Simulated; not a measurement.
A set of 12 reactions (substitution), with CCSD(T)/CBS values in kJ/mol:

```json
{"reaction": "`FCC(CF)C(F)F` + `CC(O)F` → `CC(F)OC(F)F` + `FCCCF`", "ΔE": "3.4"}
{"reaction": "`C#C[SiH2]C[SiH3]` + `[OH][SbH2]` → `[SiH3]C[O][SbH2]` + `C#C[SiH3]`", "ΔE": "122.8"}
{"reaction": "`C=CCCCC` + `C[Si](O)(F)Cl` → `CCO[Si](C)(F)Cl` + `C=CCC`", "ΔE": "41.1"}
{"reaction": "`NBC(F)F` + `OCF` → `FCOC(F)F` + `BN`", "ΔE": "22.1"}
{"reaction": "`[OH][GeH]([OH])[CH2]F` + `CBN` → `CBNCF` + `[OH][GeH2][OH]`", "ΔE": "15.5"}
{"reaction": "`F/C=C/C(F)=C\\F` + HCl → `F/C=C(\\F)Cl` + `C=CF`", "ΔE": "62.5"}
{"reaction": "`CCCC(CC)CC` + `[OH][Sn][SH]` → `C[S][Sn][OH]` + `CCC(CC)CC`", "ΔE": "16.3"}
{"reaction": "`OC(F)Cl` + H₂Te → `OC(F)[TeH]` + HCl", "ΔE": "-4.0"}
{"reaction": "`FC(F)(F)[O][SnH3]` + H₂Se → `FC(F)(F)[SeH]` + `[OH][SnH3]`", "ΔE": "67.4"}
{"reaction": "`[CH3][Zn][CH2]O` + `C[O][SnH2][NH2]` → `C[NH][SnH2][O]C` + `O[CH2][ZnH]`", "ΔE": "75.2"}
{"reaction": "`N=[C](O)[GaH2]` + HCl → `N=C(O)Cl` + `[GaH3]`", "ΔE": "49.4"}
{"reaction": "`C=[CH][Ga]([F])[F]` + `CCO` → `C=COCC` + `[F][GaH][F]`", "ΔE": "46.1"}
```

Isolated molecules relaxed with PBE0-D4/def2-TZVP; ΔE leaves out vibrations. CCSD(T)/CBS adds triple-zeta CCSD(T) − MP2 to the extrapolated MP2 energy (def2 sets, frozen cores). This one scheme is used for every species. Double bonds are as drawn, so ΔE can hold a change between cis and trans. DFT in def2-TZVPP. B3LYP here is the variant with VWN-RPA as its local correlation; programs differ in this. def2 core potentials past Kr. For Ga, Ge, Sb, Se, Sn, Te outer-core shells are correlated without core-valence functions, which leaves a few kJ/mol of doubt a bond. Scalar relativity is left out up to krypton. Each species was taken in one conformer, which may not be the lowest.

Q: Give the mean, mean absolute and largest difference (level minus CCSD(T)/CBS, kJ/mol) for: r2SCAN-D4, B3LYP-D4, ωB97M-V, PBE, r2SCAN, PBE0, B3LYP, HF/def2-TZVPP, CCSD/def2-TZVPP, HF/def2-QZVPP, SCS-MP2/def2-QZVPP, HF/CBS(def2), MP2/CBS(def2), CCSD/CBS(def2). (An estimate is asked.)

A: Computed: 
```csv
level,mean,mean absolute,largest
r2SCAN-D4,-4.0,6.2,-18.4
B3LYP-D4,-5.0,6.0,-12.5
ωB97M-V,-2.2,5.0,-11.3
PBE,-5.8,7.1,-17.5
r2SCAN,-4.1,6.2,-18.7
PBE0,-3.3,5.3,-16.5
B3LYP,-5.0,6.4,-13.7
HF/def2-TZVPP,-4.0,13.5,29.6
CCSD/def2-TZVPP,-0.1,4.0,9.3
HF/def2-QZVPP,-4.4,13.7,29.2
SCS-MP2/def2-QZVPP,-1.2,1.4,-4.1
HF/CBS(def2),-4.4,13.7,29.2
MP2/CBS(def2),1.3,3.3,7.8
CCSD/CBS(def2),0.6,1.1,3.6
```

The largest T1 diagnostic in the set is 0.017, for `[OH][Sn][SH]` (customary mark 0.02).

CCSD(T)/CBS is a level of theory with its own doubt, and the functionals carry their triple-zeta basis error, so these figures describe this set and don't rank the functionals.

Wall times of runs on species here (2 to 26 atoms): PBE0-D4/def2-TZVPP single point (46 runs), 0.2 to 11 s each on 2 to 6 threads, plus one NVIDIA H100 GPU for 7 of the runs; B97M-V/def2-TZVPP single point (38 runs), 0.7 to 19 s each on 2 to 6 threads, plus one NVIDIA H100 GPU for 3 of the runs; PBE0-D4/def2-TZVP relaxation (46 runs), 0.65 s to 2.2 min each on 2 to 6 threads, plus one NVIDIA H100 GPU for 7 of the runs; PBE0-D4/def2-TZVP vibrational analysis (36 runs), 1.5 s to 3.9 min each on 2 to 4 threads, plus one NVIDIA H100 GPU for one of the runs. They ran on various AMD EPYC, Arm Neoverse and Intel Xeon processors (where recorded). Some hosts and some GPUs were shared with other jobs. The program was a development build.
